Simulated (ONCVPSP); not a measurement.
**Plane-wave convergence, ONCV potential for La (Z = 57)**

- Element: La (Z = 57)
- Generator: ONCVPSP 4.0.1
- Type: optimised norm-conserving Vanderbilt (ONCV)
- Functional: PBE
- Relativity: scalar-relativistic
- Frozen core: [Kr] 4d10 5s2
- Valence charge: 9
- Reference configuration: 5p6 5d1 6s0.5 (charge +1.5)
- Partial waves: 6s: rc 2.85 bohr, ncon 3, nbas 8, qcut 1.8 1/bohr, 1 projector; 5p: rc 1.75 bohr, ncon 3, nbas 7, qcut 4.7 1/bohr, 3 projectors, debl 2.1 Ha; 5d: rc 2.35 bohr, ncon 4, nbas 7, qcut 4 1/bohr, 1 projector; f scattering state at 0.25 Ha: rc 2.45 bohr, ncon 3, nbas 6, qcut 5 1/bohr, 2 projectors, debl 0.4 Ha
- Local potential: polynomial inside 1.45 bohr (lpopt 5, dvloc0 0 Ha)
- Core correction: polynomial model core, fcfact 0.2

In the f channel the program set the typed energies aside and used -0.494, 0.250 Ha.

For each optimised wave give the share of its norm inside rc, the residual kinetic energy above qcut (Ha) and the cutoffs (Ha) for errors of 10, 1, 0.1 and 0.01 mHa per electron.

```tsv
wave	norm inside rc	residual KE	10 mHa	1 mHa	0.1 mHa	0.01 mHa
6s	0.179	2.7e-03	0.9	9.7	26.8	32.5
5p	0.515	1.4e-03	7.4	12.2	50.9	94.8
p projector 2	0.070	1.5e-03	6.6	11.8	27.8	56.8
p projector 3	0.053	6.6e-03	10.4	21.8	79.2	99.9
5d	0.436	2.1e-05	4.3	5.8	7.1	10.6
f projector 1	0.953	1.0e-02	12.6	30.6	65.2	not reached
f projector 2	0.178	2.6e-02	14.7	33.2	47.9	89.2
```

The occupied waves need 12 Ha and 51 Ha for 1 and 0.1 mHa. The cutoffs count occupied waves only; projector 2 of the f channel, the hardest unoccupied one, needs 33 Ha at the loose tolerance. Note: ghosts flagged at negative energy: s at -170.0 eV, s at -18.5 eV; GHOST(+) flagged for p at 227.5 eV. A true bound ghost makes a file unfit for plane-wave use. 2 of 4 tests not solved or not reliable.

The ONCVPSP run behind this needed 3 s on one thread (processor not recorded).
